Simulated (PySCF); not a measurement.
Structure problem from calculated spectra and properties.

Elements present: C, H, N and Si. Monoisotopic mass: 120.0539 u.

- Dipole: 0.92 D [CAM-B3LYP/def2-SVPD]
- UV, first state: lowest singlet excitation: 6.45 eV (192 nm, f = 0.061) [TDDFT CAM-B3LYP/def2-SVPD]
- 1H NMR: chemical shifts (computed TMS as zero) by class: 3.90 (3 H), 0.26 (4 H), 0.02 (3 H), -0.33 (2 H) ppm [GIAO PBE0/pcSseg-1]
- Valence photoelectron: vertical ionisation energy: 9.13 eV [ΔSCF CAM-B3LYP/def2-SVPD]
- Polarisability: 94.1 au [CAM-B3LYP/def2-SVPD]
- Rotational structure: rotational constants A, B, C: 3.297, 1.293, 1.237 GHz [PBE0-D3(BJ)/def2-SVP]
- NMR, other nuclei: isotropic shieldings of nuclei other than C and H, by class: 239 (2 N), 361 (1 Si), 420 (1 Si) ppm [GIAO PBE0/pcSseg-1]
- 13C NMR: chemical shifts (computed TMS as zero) by class: 0.5 (1 C), -3.7 (1 C) ppm [GIAO PBE0/pcSseg-1]
- Triplet: lowest triplet excitation (Tamm–Dancoff): 6.15 eV [TDA CAM-B3LYP/def2-SVPD]

Gas-phase values; electronic properties from PySCF, density fitting. Levels stand in brackets. The structure is a single PBE0-D3(BJ)/def2-SVP conformer in the gas phase; no vibrational or solvent corrections. NMR classes are plain means over equivalent atoms (diastereotopic ones count apart unless rotation or inversion swaps them), as if these changed places fast.

Problem. Which formula fits the mass and the elements?

Solution. C2H12N2Si2 (calculated 120.0539). No other formula that holds each of these elements comes within 0.0003 u with a fitting electron parity and a possible valence count.

Problem. What is the compound? Reason from the data.

Solution. Numbering: `[CH3:1][Si:2]([NH2:3])([NH2:4])[CH2:5][SiH3:6]`. Its formula, C2H12N2Si2, gives 0 degrees of unsaturation, so no ring and no π bond. 2 carbons fall into 2 classes; from least to most shielded: Si-methyl carbon [C1] (0.5 ppm), sp3 carbon bound to silicon [C5] (-3.7 ppm). Hydrogen classes from least to most shielded: 3 H on an SiH3 silicon, Si6 (3.90 ppm), 4 H on 2 silicon-bound nitrogens, N3/N4 (0.26 ppm), 3 H on an Si-methyl carbon, C1 (0.02 ppm), 2 H on an sp3 carbon bound to silicon, C5 (-0.33 ppm). The other shieldings belong to: 239 ppm, silicon-bound nitrogen [N3/N4]; 361 ppm, four-coordinate silicon [Si2]; 420 ppm, SiH3 silicon [Si6]. The first electron is taken from the HOMO, whose largest Löwdin shares are 0.31 on a silicon-bound nitrogen, 0.21 on a silicon-bound nitrogen, 0.11 on the sp3 carbon bound to silicon and 0.09 on the four-coordinate silicon. The optimised geometry has point group C1 and is an asymmetric top. Structure: `C[Si](N)(N)C[SiH3]`. Computed isomers that give other values at the same levels: `CN[Si@@H](N)C[SiH3]` (13C chemical shifts (computed TMS as zero) by class: 31.4 (1 C), -4.8 (1 C) ppm). The assignments are read from this structure; whether some other isomer fits the data as well wasn't checked.

Shape of the structure used: `[CH3:1][Si:2]([NH2:3])([NH2:4])[CH2:5][SiH3:6]`: C1–Si2–C5–Si6 66°, H–N3–Si2–C1 36°, H–N3–Si2–C1 180°, H–N4–Si2–C1 -83°, H–N4–Si2–C1 61°.

Wall times with 18 atoms in the input: PBE0/pcSseg-1 NMR shielding (2 runs), 31 to 39 s each; PBE0-D3(BJ)/def2-SVP geometry optimisation, 93 s; TDDFT CAM-B3LYP/def2-SVPD, 5.3 min. They ran on one thread (processor not recorded). The times give a sense of scale, and aren't a controlled comparison.
